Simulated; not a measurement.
Nb27+, configuration [Ne] 3s2 3p1.75 3d0.25 (fractional occupations, a model configuration). Calculated with a radial shooting solver on a logarithmic mesh with Libxc functionals: Dirac Kohn-Sham, BLYP, spin-unpolarised, spherical densities, finite nucleus; open shells fill j = l - 1/2 first; Fermi nuclear charge, rms radius 4.324 fm.

Unscreened Slater integrals over Kohn-Sham orbitals (cm^-1). Large and small components are both included. Empty in this configuration: 3p3/2.

| integral | value |
|---|---|
| F0(3d3/2,3d3/2) | 596950 |
| F2(3d3/2,3d3/2) | 308610 |
| F0(3d3/2,3p1/2) | 556560 |
| G1(3d3/2,3p1/2) | 289140 |
| F0(3d3/2,3s1/2) | 542770 |
| G2(3d3/2,3s1/2) | 211130 |
| F0(3d3/2,2p3/2) | 755540 |
| F2(3d3/2,2p3/2) | 230050 |
| G1(3d3/2,2p3/2) | 211680 |
| G3(3d3/2,2p3/2) | 122110 |
| F0(3d3/2,3p3/2) | 550780 |
| F2(3d3/2,3p3/2) | 264740 |
| G1(3d3/2,3p3/2) | 278930 |
| G3(3d3/2,3p3/2) | 187630 |
| F0(3p1/2,3p1/2) | 533240 |
| F0(3p1/2,3s1/2) | 520890 |
| G1(3p1/2,3s1/2) | 334440 |
| F0(3p1/2,2p3/2) | 704060 |
| G2(3p1/2,2p3/2) | 76086 |
| F0(3p1/2,3p3/2) | 528410 |
| G2(3p1/2,3p3/2) | 264900 |
| F0(3s1/2,3s1/2) | 510890 |
| F0(3s1/2,2p3/2) | 669480 |
| G1(3s1/2,2p3/2) | 68102 |
| F0(3s1/2,3p3/2) | 516570 |
| G1(3s1/2,3p3/2) | 335260 |
| F0(2p3/2,2p3/2) | 1461200 |
| F2(2p3/2,2p3/2) | 695660 |
| F0(2p3/2,3p3/2) | 693450 |
| F2(2p3/2,3p3/2) | 175400 |
| G0(2p3/2,3p3/2) | 70013 |
| G2(2p3/2,3p3/2) | 76702 |
| F0(3p3/2,3p3/2) | 523760 |
| F2(3p3/2,3p3/2) | 263740 |

Cost: the run behind this took 0.09 s of wall time on one thread (processor not recorded).
